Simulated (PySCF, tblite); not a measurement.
Isomers of C5H11ClOSi2, one GFN2-xTB conformer each. Single-point energies are computed at PBE0/pcSseg-1 (PySCF, gas phase, no added dispersion term), electronic only.

Question: Rank them by PBE0/pcSseg-1 energy, lowest first (kJ/mol).
A. `[CH2:1]=[CH:2][Si@@H:3]([CH2:4][Cl:5])[C:6](=[CH2:7])[O:8][SiH3:9]` with C1–C2–Si3–C4 -123°, C2–Si3–C4–Cl5 -63°, C2–Si3–C6–C7 103°, Si3–C6–O8–Si9 177°
B. `[CH3:1][SiH2:2]/[CH:3]=[C:4](/[Cl:5])[C:6](=[O:7])[CH2:8][SiH3:9]` with C1–Si2–C3–C4 -78°, C3–C4–C6–O7 6°, C4–C6–C8–Si9 -71°
C. `[CH2:1]=[C:2]([CH3:3])[C@@H:4]1[CH2:5][SiH2:6][O:7][Si@@H:8]1[Cl:9]` with C1–C2–C4–C5 -130°, C2–C4–C5–Si6 -98°, C4–C5–Si6–O7 -20°, C5–Si6–O7–Si8 4°, Si6–O7–Si8–Cl9 130°
D. `[CH2:1]=[CH:2][CH2:3][C@@H:4]1[CH2:5][SiH2:6][O:7][Si@@H:8]1[Cl:9]` with C1–C2–C3–C4 -113°, C2–C3–C4–C5 -174°, C3–C4–C5–Si6 -158°, C4–C5–Si6–O7 25°, C5–Si6–O7–Si8 -7°, Si6–O7–Si8–Cl9 109°
E. `[CH3:1][CH2:2][C:3]([C:4](=[O:5])[Cl:6])=[C:7]([SiH3:8])[SiH3:9]` with C1–C2–C3–C4 -82°, C2–C3–C4–O5 178°
F. `[CH2:1]=[CH:2]/[C:3](=[CH:4]/[SiH2:5][O:6][CH3:7])[SiH2:8][Cl:9]` with C1–C2–C3–C4 165°, C3–C4–Si5–O6 174°, C4–Si5–O6–C7 -179°, C2–C3–Si8–Cl9 86°
G. `[OH:1][CH2:2][CH2:3][C:4]1=[C:5]([CH2:6][Cl:7])[SiH2:8][SiH2:9]1` with H–O1–C2–C3 54°, O1–C2–C3–C4 -74°, C2–C3–C4–C5 94°, C4–C5–C6–Cl7 -107°
H. `[CH3:1][C:2](=[O:3])[C@@H:4]1[CH2:5][C@@H:6]([Cl:7])[SiH2:8][SiH2:9]1` with C1–C2–C4–C5 -124°, C2–C4–C5–C6 -52°, C4–C5–C6–Cl7 -162°, C5–C6–Si8–Si9 5°, C6–Si8–Si9–C4 20°
I. `[CH3:1][CH2:2]/[C:3]([SiH3:4])=[C:5](/[SiH3:6])[C:7](=[O:8])[Cl:9]` with C1–C2–C3–Si4 -80°, C3–C5–C7–O8 -51°
J. `[SiH3:1][O:2][C@@H:3]1[CH:4]=[CH:5][C@@H:6]([Cl:7])[C@@H:8]1[SiH3:9]` with Si1–O2–C3–C4 -77°, O2–C3–C4–C5 -127°, C4–C5–C6–Cl7 -104°, C5–C6–C8–Si9 95°, O2–C3–C8–C6 138°

Answer: C (0.0), D (5.5), F (248.0), H (302.0), J (333.7), B (356.3), A (371.8), E (377.6), I (390.3), G (412.9).

As drawn, the lowest has an Si–O bond, which the highest lacks; the highest has a four-membered ring, an O–H bond and an Si–Si bond, which the lowest lacks. Neighbours about 10 kJ/mol apart or less (C=C(C)[C@@H]1C[SiH2]O[Si@@H]1Cl and C=CC[C@@H]1C[SiH2]O[Si@@H]1Cl; C=C[Si@@H](CCl)C(=C)O[SiH3] and CCC(C(=O)Cl)=C([SiH3])[SiH3]) can change places with a better method, another conformer or zero-point energy. GFN2-xTB itself gives, in the same order: 0.0, 18.2, 240.4, 356.9, 188.7, 392.0, 383.8, 363.8, 369.1, 492.8. Both levels put the same isomer lowest; measured from each level's own lowest isomer, the values differ by up to 145.0 kJ/mol ([SiH3]O[C@@H]1C=C[C@@H](Cl)[C@@H]1[SiH3]: 188.7 against 333.7).

Which frontier levels, dipoles and rotational constants go with these structures?

```
                                  SMILES  HOMO (eV, PBE0/pcSseg-1)  LUMO (eV)  dipole (D)       A, B, C (MHz)
         C=C(C)[C@@H]1C[SiH2]O[Si@@H]1Cl                     -7.03       0.23        2.48   1167, 1016, 680.7
           C=CC[C@@H]1C[SiH2]O[Si@@H]1Cl                     -7.60       0.12        2.51  1488, 781.7, 584.4
              C=C/C(=C/[SiH2]OC)[SiH2]Cl                     -7.13      -1.58        1.66  1487, 487.3, 399.4
   CC(=O)[C@@H]1C[C@@H](Cl)[SiH2][SiH2]1                     -7.46      -1.07        3.92  1563, 713.1, 625.3
[SiH3]O[C@@H]1C=C[C@@H](Cl)[C@@H]1[SiH3]                     -7.78      -0.73        2.20  1695, 604.3, 507.8
            C[SiH2]/C=C(/Cl)C(=O)C[SiH3]                     -7.79      -2.28        1.83  1509, 637.0, 518.3
             C=C[Si@@H](CCl)C(=C)O[SiH3]                     -7.32      -0.42        2.83  1358, 522.6, 462.5
            CCC(C(=O)Cl)=C([SiH3])[SiH3]                     -8.30      -2.78        2.81  1269, 757.1, 503.8
          CC/C([SiH3])=C(/[SiH3])C(=O)Cl                     -8.11      -2.15        3.00  1261, 729.1, 515.6
               OCCC1=C(CCl)[SiH2][SiH2]1                     -7.56      -1.07        2.98  1046, 885.6, 546.1
```

What happens when harmonic zero-point energies from GFN2-xTB frequencies are added?

| SMILES | ZPE (kJ/mol) | electronic (kJ/mol) | with ZPE (kJ/mol) |
| --- | --- | --- | --- |
| C=C(C)[C@@H]1C[SiH2]O[Si@@H]1Cl | 384.4 | 0.0 | 0.0 |
| C=CC[C@@H]1C[SiH2]O[Si@@H]1Cl | 384.4 | 5.5 | 5.5 |
| C=C/C(=C/[SiH2]OC)[SiH2]Cl | 366.5 | 248.0 | 230.0 |
| CC(=O)[C@@H]1C[C@@H](Cl)[SiH2][SiH2]1 | 374.2 | 302.0 | 291.8 |
| [SiH3]O[C@@H]1C=C[C@@H](Cl)[C@@H]1[SiH3] | 361.9 | 333.7 | 311.1 |
| C[SiH2]/C=C(/Cl)C(=O)C[SiH3] | 359.8 | 356.3 | 331.7 |
| C=C[Si@@H](CCl)C(=C)O[SiH3] | 361.1 | 371.8 | 348.5 |
| CCC(C(=O)Cl)=C([SiH3])[SiH3] | 358.4 | 377.6 | 351.6 |
| CC/C([SiH3])=C(/[SiH3])C(=O)Cl | 356.0 | 390.3 | 361.9 |
| OCCC1=C(CCl)[SiH2][SiH2]1 | 370.4 | 412.9 | 398.9 |

The zero-point energies span 28.4 kJ/mol. The order is unchanged.

As an exercise, what shares would exp(−E/RT) give at 2000 K from these electronic energies alone (no entropy, no degeneracies)?

RT = 16.629 kJ/mol: C=C(C)[C@@H]1C[SiH2]O[Si@@H]1Cl 58.2 %, C=CC[C@@H]1C[SiH2]O[Si@@H]1Cl 41.8 %, C=C/C(=C/[SiH2]OC)[SiH2]Cl under 0.1 %, CC(=O)[C@@H]1C[C@@H](Cl)[SiH2][SiH2]1 under 0.1 %, [SiH3]O[C@@H]1C=C[C@@H](Cl)[C@@H]1[SiH3] under 0.1 %, C[SiH2]/C=C(/Cl)C(=O)C[SiH3] under 0.1 %, C=C[Si@@H](CCl)C(=C)O[SiH3] under 0.1 %, CCC(C(=O)Cl)=C([SiH3])[SiH3] under 0.1 %, CC/C([SiH3])=C(/[SiH3])C(=O)Cl under 0.1 %, OCCC1=C(CCl)[SiH2][SiH2]1 under 0.1 %.

Wall-clock times with 20 atoms in the input: PBE0/pcSseg-1 NMR shielding in PySCF (10 runs), 51 s to 2 min each. They ran on one thread of various Arm Neoverse processors. The times give a sense of scale. The hosts were shared with other jobs, which can slow a run.
